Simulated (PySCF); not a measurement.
Species: C5H9NO (charge +1 and doublet state).
Z-matrix (Å and degrees, GFN2-xTB geometry), rows numbered from 1:
```
C 
C   1  1.4879
O   2  1.1924  1  128.12
N   2  1.4301  1  112.53  3   179.86
C   4  1.3626  2  121.44  1  -169.19
C   5  1.5409  4  119.28  2  -163.99
C   6  1.4609  5   62.79  4  -109.62
H   1  1.0889  2  111.46  3  -122.26
H   1  1.0874  2  109.28  3    -1.76
H   1  1.0902  2  109.57  3   117.83
H   4  1.0170  2  118.07  1    -1.23
H   5  1.0872  4  112.67  2   -15.01
H   6  1.0827  5  113.12  7  -112.61
H   6  1.0810  5  116.85  7   111.04
H   7  1.0811  5  116.15  6  -110.87
H   7  1.0810  5  113.34  6   112.87
```

The hyperfine couplings belong to this conformer and change with its torsions.

The species is `C1C(NC(C)=[O+])C1` [radical] (charge +1).

Computed, not measured: UKS B3LYP, pcH-1 on C H N O, non-relativistic, mean-field spin-orbit, GIAO in PySCF. Isolated species at its GFN2-xTB geometry (one conformer only). A GFN2-xTB geometry isn't a minimum of the functional, and hyperfine couplings can be far from their values at a DFT geometry, by a factor of two or more for some ions and for spin on atoms past the first row. Stability of the SCF solution: not tested.

Question: Predict the first-order ENDOR lines of N4, H13/H16, H11, H12, H14/H15 and H8/H9/H10 under fast tumbling at B = 1210.6 mT (Q band).

Answer: For S = 1/2 in fast tumbling each set of equivalent nuclei gives two lines, ν± = |νn ± a/2| to first order, with νn = g_N μN B/h and μN/h = 7.62259 MHz/T.

| nuclei | isotope | g_N | νn (MHz) | a_iso (MHz) | lower line (MHz) | upper line (MHz) |
| --- | --- | --- | --- | --- | --- | --- |
| N4 | 14N | 0.4038 | 3.73 | 22.09 | 7.32 | 14.77 |
| H13/H16 | 1H | 5.5857 | 51.54 | 36.33 | 33.38 | 69.71 |
| H11 | 1H | 5.5857 | 51.54 | -35.67 | 33.71 | 69.38 |
| H12 | 1H | 5.5857 | 51.54 | -8.41 | 47.34 | 55.75 |
| H14/H15 | 1H | 5.5857 | 51.54 | -1.74 | 50.67 | 52.41 |
| H8/H9/H10 | 1H | 5.5857 | 51.54 | -0.89 | 51.10 | 51.99 |

Question: Which pairs are centred on the nuclear Larmor frequency, and which on half the coupling?

Answer: Centred on νn, since |a| < 2νn: H13/H16, H11, H12, H14/H15 and H8/H9/H10. Centred on |a|/2 and split by 2νn: N4.

Class means assume fast exchange of nuclei equivalent by connectivity; if that motion is slow, each nucleus keeps its own coupling. The 1H value of +36.3 MHz is a mean of couplings from 27.9 to 44.8 MHz in this one geometry, not an average over conformers.

Largest spin populations (Mulliken): N4 (+0.47), C7 (+0.19), C5 (+0.16) and O3 (+0.14). The positive populations add up to 1.10 and the negative ones to -0.10, together 2S = 1.

The SMILES draws the unpaired electron on O3; the largest computed Mulliken spin population is on N4 (0.47 against 0.14).

The PySCF run behind this (16 atoms in its input) took 69 s (wall time) on one thread of Arm Neoverse V1, with a peak memory of 0.97 GiB. The host was shared with other jobs, which can slow a run.
